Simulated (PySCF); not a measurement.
# A survey of 15N NMR shifts

Method: σ from GIAO-PBE0/pcSseg-1, GFN2-xTB structure, in PySCF 2.14.0 with density-fitted response routines (isolated molecule, relativity neglected, one computed conformer, fast rotation and ring inversion assumed for equivalent nuclei).

Shieldings were converted by a linear fit to measured shifts: 15N (scatter 6.3 ppm rms vs CH3NO2, solution or neat liquid). Occasional misses reach two or three times the rms, and more in compound classes unlike the fitted ones.

Task: Give the 15N shifts of `N#CCC1([Si@H](F)N[SiH3])CC1`, `C=CC/C=C\[Si@@H](C#N)C=O`, `Cc1c(F)cnn1[SiH2]C[SiH3]`.

Result: 
| compound | environment | δ (ppm) |
| --- | --- | --- |
| [N:1]#[C:2][CH2:3][C:4]1([Si@H:5]([F:6])[NH:7][SiH3:8])[CH2:9][CH2:10]1 | N1: nitrile nitrogen | -119.8 |
| [N:1]#[C:2][CH2:3][C:4]1([Si@H:5]([F:6])[NH:7][SiH3:8])[CH2:9][CH2:10]1 | N7: nitrogen bonded to 2 Si, H | -375.0 |
| C=CC/C=C\[Si@@H](C#N)C=O | nitrile nitrogen | -55.8 |
| [CH3:1][c:2]1[c:3]([F:4])[cH:5][n:6][n:7]1[SiH2:8][CH2:9][SiH3:10] | N6: pyridine-type nitrogen of an azole | -84.3 |
| [CH3:1][c:2]1[c:3]([F:4])[cH:5][n:6][n:7]1[SiH2:8][CH2:9][SiH3:10] | N7: pyrrole-type ring nitrogen | -195.2 |

Task: Order these by 15N shift, lowest first.
A. C#C[SiH2]OCn1cccc1
B. C=CS[Si@@H](S)N(C)C
C. CC[Si@H]1C(=O)C=C1CC#N
D. N#C[Si@@]([SiH3])(C#C[SiH3])C[SiH3]

Result: B (-368.5 ppm, nitrogen bonded to 2 C, Si), A (-211.2 ppm, pyrrole-type ring nitrogen), C (-117.2 ppm, nitrile nitrogen), D (-58.5 ppm, nitrile nitrogen).

Run times: 7 timed runs behind this (PBE0/pcSseg-1 NMR shielding; inputs of 19 to 21 atoms) took 54 s to 2.6 min of wall time each (median 1.7 min), on one thread of various Arm Neoverse and Intel Xeon processors. The hosts were shared with other jobs, which can slow a run.
